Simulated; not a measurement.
Reactions of `[CH3][SbH][CH2]O`.

Computed with an electronic-structure code on PBE0-D4/def2-TZVP structures; ΔE is electronic, products minus reactants. CBS: MP2 limit from def2 TZ/QZ plus the TZ coupled-cluster correction, frozen cores. This one scheme is used for every species. Functionals use def2-TZVPP. No spin–orbit coupling; open shells (•) take unrestricted orbitals. Elements past krypton have def2 core potentials. For Sb outer-core shells are correlated without core-valence functions, which leaves a few kJ/mol of doubt a bond. Each species was taken in one conformer, which may not be the lowest.

```json
{"reaction": "`[CH3][SbH][CH2]O` + `NC[SiH2]S` → `[CH3][SbH][NH2]` + `OCC[SiH2]S`", "PBE-D4 (kJ/mol)": "-72"}
{"reaction": "`[CH3][SbH][CH2]O` → `[CH2][SbH][CH3]`• + `[OH]`•", "PBE-D4 (kJ/mol)": "406"}
{"reaction": "`[CH3][SbH][CH2]O` + NH₃ → `[NH2][SbH][CH2]O` + CH₄", "PBE-D4 (kJ/mol)": "-8"}
{"reaction": "`[CH3][SbH][CH2]O` + CH₄ → `[CH3][SbH][CH3]` + CH₃OH", "PBE-D4 (kJ/mol)": "3"}
{"reaction": "`[CH3][SbH][CH2]O` → `[CH2]O`• + `[CH3][SbH]`•", "PBE-D4 (kJ/mol)": "216"}
{"reaction": "`[CH3][SbH][CH2]O` + H₂S → `[CH3][SbH][CH2]S` + H₂O", "PBE-D4 (kJ/mol)": "-51"}
{"reaction": "`[CH3][SbH][CH2]O` + H₂O → `[CH3][SbH][OH]` + CH₃OH", "PBE-D4 (kJ/mol)": "-33"}
{"reaction": "`[CH3][SbH][CH2]O` → `CO[CH2][SbH2]`", "PBE-D4 (kJ/mol)": "56"}
{"reaction": "`[CH3][SbH][CH2]O` → `[CH2]` (triplet) + `[CH3][SbH][OH]`", "PBE-D4 (kJ/mol)": "354"}
{"reaction": "`[CH3][SbH][CH2]O` + `OC(F)F` → `OCC(O)(F)F` + `[CH3][SbH2]`", "PBE-D4 (kJ/mol)": "-15"}
```

(1) Give the CCSD(T)/CBS values in the same order. (Best estimate.)

Largest T1 diagnostic: 0.016, for `[CH2]O`•.

Answers

(1) The program gave: -80, 397, -9, -4, 229, -60, -34, 62, 341, -18 kJ/mol.

Wall-clock times of runs on species here (2 to 13 atoms): PBE-D4/def2-TZVPP single point (22 runs), 0.2 to 3.8 s each; PBE0-D4/def2-TZVPP single point (22 runs), 0.2 to 4.1 s each; PBE0-D4/def2-TZVP relaxation (22 runs), 0.6 to 40 s each; PBE0-D4/def2-TZVP vibrational analysis (15 runs), 0.8 s to 2.1 min each; CCSD(T)/def2-TZVPP single point (22 runs), 0.3 s to 4.9 min each. They ran on 2 to 4 threads of various AMD EPYC and Arm Neoverse processors (where recorded). Some hosts were shared, and the program was a development build.
